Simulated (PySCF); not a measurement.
Parent: `[BH2:1][N:2]([CH3:3])[CH3:4]`, C2H8BN.

The calculation used PBE0-D3(BJ)/def2-SVP geometry optimisation, gas phase (PySCF 2.14.0). One conformer each, not checked by frequencies here.

```json
{"coordinate of the parent": "B1–N2", "value": "1.391 Å"}
{"coordinate of the parent": "N2–C3", "value": "1.445 Å"}
{"coordinate of the parent": "N2–C4", "value": "1.444 Å"}
{"coordinate of the parent": "B1–N2–C3", "value": "123.2°"}
{"coordinate of the parent": "B1–N2–C4", "value": "123.2°"}
{"coordinate of the parent": "C3–N2–C4", "value": "113.6°"}
```

**Question.** How does the shared frame change in `[CH3:1][N:2]([CH3:3])[BH:4][CH2:5][SiH3:6]` with N2–B4–C5–Si6 -88°, C3H12BNSi? Atoms pair as B1 = B4, N2 = N2, C3 = C1, C4 = C3 (parent first).

**Answer.** 
```json
{"parent": "B1–N2", "relative": "B4–N2", "value in the relative": "1.401 Å", "change": "+0.010"}
{"parent": "N2–C3", "relative": "N2–C1", "value in the relative": "1.444 Å", "change": "-0.001"}
{"parent": "N2–C4", "relative": "N2–C3", "value in the relative": "1.443 Å", "change": "-0.001"}
{"parent": "B1–N2–C3", "relative": "B4–N2–C1", "value in the relative": "122.2°", "change": "-1.0"}
{"parent": "B1–N2–C4", "relative": "B4–N2–C3", "value in the relative": "124.9°", "change": "+1.7"}
{"parent": "C3–N2–C4", "relative": "C1–N2–C3", "value in the relative": "113.0°", "change": "-0.6"}
```

Of the parent's bonds, B1–N2 changes most (+0.010 Å). Bonds of the relative outside the shared frame: B4–C5 1.573, C5–Si6 1.884 Å. Point group C2v → C1.

Time and hardware: of two timed runs behind this (PBE0-D3(BJ)/def2-SVP geometry optimisation; inputs of 12 to 18 atoms), the shorter took 18 s of wall time and the longer 1.8 min, on one thread of Arm Neoverse N1 or Intel Xeon at 2.7 GHz. The hosts were shared with other jobs.
